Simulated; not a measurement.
`OC(F)([SiH3])S`, charge 0, multiplicity 1.

Task: Give a relaxed structure at PBE0-D4/def2-TZVP (the Gaussian-basis code of the program). (Estimate.)

Result: Computed: 
Z-matrix (Å, degrees):
```
C
F 1 1.388
Si 1 1.916 2 109.3
O 1 1.366 2 110.0 3 -120.7
S 1 1.835 2 107.6 3 121.0
H 3 1.483 1 106.8 2 60.2
H 3 1.481 1 108.2 2 179.6
H 3 1.484 1 109.5 2 -59.4
H 4 0.967 1 109.1 2 -66.0
H 5 1.342 1 95.5 2 -43.2
```
This is one stationary point; other conformers may exist.

Wall time of a run on this molecule (10 atoms): PBE0-D4/def2-TZVP relaxation, 22 s. It ran on 4 threads of Arm Neoverse V2. The host was shared, so the time is rough. The program was a development build.
